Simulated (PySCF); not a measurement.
# Ligand-field analysis of [Ag(CN)4]2-

[Ag(CN)4]2- holds Ag(II), d9, at total charge -2. The structure is a PBE0-D3(BJ)/def2-SVP, IEF-PCM water geometry optimised for multiplicity 2; coordination square planar, point group D4h, metal–donor distances 2.17 Å.

The d shell alone is too small an active space for [Ag(CN)4]2- (an active orbital has only 0.57 squared overlap with the free ion's shell): its levels, fitted parameters, g values and moments show what this model gives and aren't sound predictions.

```
9

Ag    0.000    0.000    0.000
C     2.172    0.000    0.000
N     3.340    0.000    0.000
C    -2.172    0.000    0.000
N    -3.340    0.000    0.000
C     0.000    2.172    0.000
N     0.000    3.340    0.000
C     0.000   -2.172    0.000
N     0.000   -3.340    0.000
```

Method (PySCF 2.14, density fitting): CASSCF(9,5) with orbitals averaged over all microstates of the shell, strongly contracted NEVPT2 on the averaged canonical orbitals; basis x2c-TZVPall on the metal, x2c-SVPall elsewhere; spin-free X2C; IEF-PCM water; spin-orbit coupling by state interaction with the mean-field operator over all roots.

Spin-free states:

| 2S+1 | deg. | symmetry | free-ion term | CASSCF / cm⁻¹ | NEVPT2 / cm⁻¹ | f(ED) |
| --- | --- | --- | --- | --- | --- | --- |
| 2 | 1 | 2B1g | 2D 1.00 | 0 | 0 | – |
| 2 | 1 | 2A1g | 2D 1.00 | 27772 | 36143 | 0 |
| 2 | 1 | 2B2g | 2D 1.00 | 28171 | 37128 | 0 |
| 2 | 2 | 2Eg | 2D 1.00 | 30027 | 39039 | 0 |

Energies are counted from the ground state at NEVPT2 level. Weights follow the labels. f(ED) is the electric-dipole oscillator strength from the ground state at the fixed geometry, without vibronic coupling; occupations, where given, run over the ligand-field orbitals from the lowest.

## Ligand-field fit



```json
{"orbital": "1", "CASSCF / cm⁻¹": "0", "NEVPT2 / cm⁻¹": "0", "metal share": "0.98", "main function": "degenerate set"}
{"orbital": "2", "CASSCF / cm⁻¹": "0", "NEVPT2 / cm⁻¹": "0", "metal share": "0.98", "main function": "degenerate set"}
{"orbital": "3", "CASSCF / cm⁻¹": "1856", "NEVPT2 / cm⁻¹": "1911", "metal share": "0.97", "main function": "xy 1.00"}
{"orbital": "4", "CASSCF / cm⁻¹": "2255", "NEVPT2 / cm⁻¹": "2896", "metal share": "0.92", "main function": "z2 1.00"}
{"orbital": "5", "CASSCF / cm⁻¹": "30027", "NEVPT2 / cm⁻¹": "39039", "metal share": "0.76", "main function": "x2-y2 1.00"}
```

Angular-overlap fit (NEVPT2, isotropic π): CN eσ = 13650, eπ = 955; eds = 2211 cm⁻¹ (rms 0).

ζ = 1627 cm⁻¹, against 1770 for the free ion.

## Spin-orbit levels

```tsv
E / cm⁻¹	deg.	make-up	g (S′ = 1/2)
0.0	2	1.00 2B1g	2.05 2.05 2.23
35357.3	2	0.84 2A1g + 0.16 2Eg	1.67 3.35 3.35
36479.2	2	0.69 2B2g + 0.31 2Eg	0.09 2.66 2.66
39138.5	2	0.69 2Eg + 0.30 2B2g	0.61 0.61 2.27
40859.0	2	0.84 2Eg + 0.16 2A1g	0.28 1.35 1.35
```

## Magnetism

The ground doublet has g = 2.052, 2.052, 2.227. μeff is 1.84 μB at 300 K and 1.83 μB at 10 K; the spin-only value is 1.73 μB.

| T / K | χT / cm³ K mol⁻¹ | μeff / μB | χT along axes a, b, c |
| --- | --- | --- | --- |
| 2 | 0.418 | 1.83 | 0.39 0.39 0.47 |
| 5 | 0.418 | 1.83 | 0.39 0.39 0.47 |
| 10 | 0.418 | 1.83 | 0.39 0.39 0.47 |
| 20 | 0.418 | 1.83 | 0.39 0.39 0.47 |
| 30 | 0.419 | 1.83 | 0.39 0.39 0.47 |
| 50 | 0.419 | 1.83 | 0.40 0.40 0.47 |
| 75 | 0.419 | 1.83 | 0.40 0.40 0.47 |
| 100 | 0.420 | 1.83 | 0.40 0.40 0.47 |
| 150 | 0.420 | 1.83 | 0.40 0.40 0.47 |
| 200 | 0.421 | 1.83 | 0.40 0.40 0.47 |
| 250 | 0.422 | 1.84 | 0.40 0.40 0.47 |
| 300 | 0.422 | 1.84 | 0.40 0.40 0.47 |

Axes in the frame of the coordinates: a = (0.87, -0.50, 0.00); b = (-0.50, -0.87, 0.00); c = (0.00, 0.00, 1.00).

Powder magnetisation at 2 K: 0.18 μB at 0.5 T, 0.36 μB at 1 T, 0.64 μB at 2 T, 0.83 μB at 3 T, 1.00 μB at 5 T, 1.04 μB at 7 T.

NEVPT2 lifts 2B2g from 28171 to 37128 cm⁻¹; on the d shell alone such lifts tend to overshoot.

The job took 15 s on one thread of Arm Neoverse V2 (shared host), with 175 basis functions and a peak of 0.73 GiB, launched as `OMP_NUM_THREADS=1 python lf_run.py task.json out`.
